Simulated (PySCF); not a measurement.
# Spinor energies of Sg(63+) (seaborgium, charge +63)

Start: [Kr] 4d7; 4d3/2 filled at m_j = -3/2, -1/2, +1/2, +3/2; 4d5/2 filled at m_j = +1/2, +3/2, +5/2. Calculated with PySCF 2.14 in an even-tempered Gaussian basis (15 s from 12 bohr⁻², ratio 2.8; 14 p from 15 bohr⁻², ratio 2.8; 9 d from 15 bohr⁻², ratio 2.8; 3 f from 61 bohr⁻², ratio 3): generalised Hartree-Fock with the X2C-1e Hamiltonian and a Gaussian nucleus; one run each with spin-orbit coupling (SO) switched off, then screened by Boettger's factors.

| spinor shell | electrons | ε, spin-free (eV) | ε, screened SO (eV) | weight of nominal j (screened SO) | rms radius, screened SO (bohr) |
| --- | --- | --- | --- | --- | --- |
| 1s1/2 | 2 | -169643.7 | -169431.9 | 1.000 | 0.0120 |
| 2s1/2 | 2 | -36763.2 | -36692.3 | 1.000 | 0.0492 |
| 2p1/2 | 2 | -29608.3 | -35675.5 | 1.000 | 0.0405 |
| 2p3/2 | 4 | -29608.3 | -27719.4 | 1.000 | 0.0520 |
| 3s1/2 | 2 | -12406.5 | -12381.1 | 1.000 | 0.126 |
| 3p1/2 | 2 | -10440.0 | -11920.3 | 1.000 | 0.118 |
| 3p3/2 | 4 | -10440.0 | -9953.8 | 1.000 | 0.140 |
| 3d3/2 | 4 | -9071.7 | -9282.7 | 1.000 | 0.120 |
| 3d5/2 | 6 | -9071.7 | -8914.2 | 1.000 | 0.125 |
| 4s1/2 | 2 | -5644.4 | -5635.0 | 1.000 | 0.262 |
| 4p1/2 | 2 | -4939.2 | -5440.5 | 1.000 | 0.256 |
| 4d3/2 | 4 | -4414.9 | -4482.0 | 0.999 | 0.275 |
| 4d5/2 | 3 | -4414.9 | -4361.2 | 0.999 | 0.284 |

(1) Where does 4p3/2 lie, and what is the 4p spin-orbit splitting (screened SO)?

```tsv
quantity	spin-free	screened SO
E (hartree)	-37208.19644	-37452.57973
M_J	9/2	9/2
⟨J²⟩	24.750	24.751
⟨L²⟩	12.000	17.061
⟨S²⟩	3.750	2.768
```

Each row is a mean over spinors that exchange with the open shell spreads, by up to 33.417 eV (4p3/2).

Breit and QED terms are absent; they matter most for the inner s and p1/2 levels.

Densities and radii are taken from the X2C orbitals without a picture-change correction, which distorts them close to the nucleus.

Without spin-orbit coupling the j labels of p, d and f shells carry no meaning; the spin-free column gives the mean over the occupied spinors of each nl shell.

Answers

(1) At -4770.9 eV, 669.65 eV above 4p1/2.

Of two timed runs behind this, the shorter took 9.1 s of wall time and the longer 19 s, on one thread of Arm Neoverse V1. The hosts were shared with other jobs. Work shared with other runs, such as the integrals, isn't counted.
